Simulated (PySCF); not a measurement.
This PySCF input asks for the NMR shieldings of SMILES FC[SiH2]CC[SiH3], C3H11FSi2; the geometry comes from PBE0-D3(BJ)/def2-SVP.

```python
import basis_set_exchange as bse
import numpy as np
from pyscf import gto, dft
from pyscf.prop import nmr

atoms = """
F     2.559376   -2.159123    0.165976
C     2.954638   -0.900208   -0.252031
Si    1.756230    0.388537    0.469538
C    -0.009372   -0.046796   -0.019852
C    -1.071543    0.882029    0.582443
Si   -2.838810    0.406749    0.115190
H     3.995110   -0.722569    0.073531
H     2.951436   -0.874989   -1.356924
H     1.885247    0.392419    1.959511
H     2.147023    1.739084   -0.048971
H    -0.069124   -0.044990   -1.122809
H    -0.177503   -1.094773    0.284631
H    -0.904111    1.925938    0.263959
H    -1.001698    0.891245    1.684396
H    -2.997590    0.425089   -1.373002
H    -3.146803   -0.974357    0.601410
H    -3.826030    1.358894    0.713396
"""
names = dict.fromkeys(["F", "C", "Si", "H"], "pcSseg-1")
basis = {el: gto.basis.parse(bse.get_basis(n, elements=[el], fmt="nwchem")) for el, n in names.items()}
mol = gto.M(atom=atoms, basis=basis, charge=0, verbose=0)
mf = dft.RKS(mol, xc="PBE0")
mf.grids.level = 2
mf.grids.alignment = dft.numint.BLKSIZE   # the property module wants whole blocks of grid points
mf.conv_tol = 1e-9
mf.kernel()

calc = nmr.RKS(mf)   # GIAO
C = mf.mo_coeff
Co = C[:, mf.mo_occ > 0]
resp = mf.gen_response(singlet=True, hermi=2)
def vind(x):   # induced exchange potential for any number of trial vectors
    d = np.einsum("pi,xij,qj->xpq", C, 2 * x.reshape(-1, C.shape[1], Co.shape[1]), Co, optimize=True)
    return np.einsum("xpq,pi,qj->xij", resp(d - d.transpose(0, 2, 1)), C, Co, optimize=True).ravel()
mo1, _ = nmr.rhf.solve_mo1(calc, with_cphf=vind)
sigma = calc.kernel(mo1)
for i, s in enumerate(sigma):   # ppm
    print("%2d %-2s %9.2f" % (i, mol.atom_pure_symbol(i), np.trace(s) / 3))
```

**Question.** What does it print?

**Answer.** 
```
 0 F     471.02
 1 C     108.77
 2 Si    385.45
 3 C     179.28
 4 C     180.66
 5 Si    411.67
 6 H      26.61
 7 H      26.72
 8 H      27.14
 9 H      27.36
10 H      30.68
11 H      30.26
12 H      30.66
13 H      30.64
14 H      27.42
15 H      27.39
16 H      27.20
```

These numbers come from an equivalent density-fitted implementation of the same equations, which agrees with the script to about 0.01 ppm for H and up to a few tenths of a ppm for heavy atoms, so last digits may differ.

**Question.** Turn these shieldings into chemical shifts. Shifts are taken against calculated references (same method and geometry level): 19F (177.25 ppm) vs CFCl3; 13C (184.41 ppm) and 29Si (351.99 ppm) and 1H (31.27 ppm) against TMS.

**Answer.** Averaging equivalent atoms: F 0: -293.8; C 1: 75.6; C 3: 5.1; C 4: 3.7; Si 2: -33.5; Si 5: -59.7; H 6/7: 4.61; H 8/9: 4.02; H 14/15/16: 3.93; H 10/11: 0.79; H 12/13: 0.62 ppm. Unscaled 19F shifts against computed CFCl3 carry errors that often reach 10 to 50 ppm.

Size and cost of the density-fitted run: 171 basis functions, 20 s wall time on 1 thread of an Arm Neoverse V1, shared host.
